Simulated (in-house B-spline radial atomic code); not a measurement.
## RPA and G0W0 on CAM-B3LYP: Cn6+

Configuration [Rn] 5f14 6d5 7s1, highest spin, mean-field start CAM-B3LYP. Computed with an all-electron radial atomic-structure program (B-spline basis): all electrons, scalar-relativistic (spin-free one-electron X2C), finite nucleus, each spin shell either full or empty, empty states to l = 9 with an (l + 1/2)⁻⁴ tail; G0W0 by contour deformation at full frequency.

The configuration is carried over from the isoelectronic series.

Without the two-electron picture change, the correlation of inner shells comes somewhat too large for so heavy an element.

Command:
```bash
python run_gw.py task.json out
```
Settings (radii: box in bohr, nucleus in fm):
```
Z                        112
electrons                106
configuration            [Rn] 5f14 6d5 7s1
hamiltonian              x2c
method                   camb3lyp
lmax                     9
rms_radius               6.07159
spin_polarised           True
box_radius               9.29
intervals                65
ion_configuration        [Rn] 5f14 6d5
```

Time taken, with all properties: 47 s on 1 thread of Arm Neoverse N1 (shared host).

Energies (hartree):

| term | value |
| --- | --- |
| mean-field total | -47018.46184 |
| Hartree-Fock functional on these orbitals | -47001.29533 |
| direct second order | -11.56 |
| second-order exchange | 2.7953 |
| SOSEX correction | 2.6705 |

**Question.** What is the RPA correlation energy, and what remains with SOSEX?

**Answer.** RPA gives -10.332 hartree (-2.65 eV per electron); RPA + SOSEX gives -7.6617, and the second-order doubles -8.7643 hartree (no singles). SOSEX takes back 26 % of the RPA value.

Quasi-particle levels (eV):

| level | occupied | mean field | Σx - vxc | Σc | QP weight | G0W0 |
| --- | --- | --- | --- | --- | --- | --- |
| 7s up | yes | -78.02 | -1.95 | ? | ? | ? |
| 6d up | yes | -86.96 | -4.45 | -0.59 | 0.969 | -92.00 |
| 6p down | yes | -144.46 | -5.36 | -0.54 | 0.959 | -150.36 |
| 6d down | no | -75.90 | 6.57 | -3.25 | 0.969 | -72.58 |

G0W0 = mean field + (Σx - vxc) + Σc, with Σc (partial-wave tail included) taken at the quasi-particle energy. Only the outer levels were computed. Levels of low weight are left out.

**Question.** Where does G0W0 put 7s up?

**Answer.** At -81.68 eV, with Σc = -1.71 eV and a quasi-particle weight of 0.977.

**Question.** What does it cost to remove one electron (to [Rn] 5f14 6d5) by differences of total energies, each species on its own start (correlation terms add to the Hartree-Fock functional)?

**Answer.** CAM-B3LYP 80.72 eV, Hartree-Fock functional 79.56 eV, + RPA 81.36 eV, + RPA + SOSEX 80.85 eV, + second order 81.84 eV.
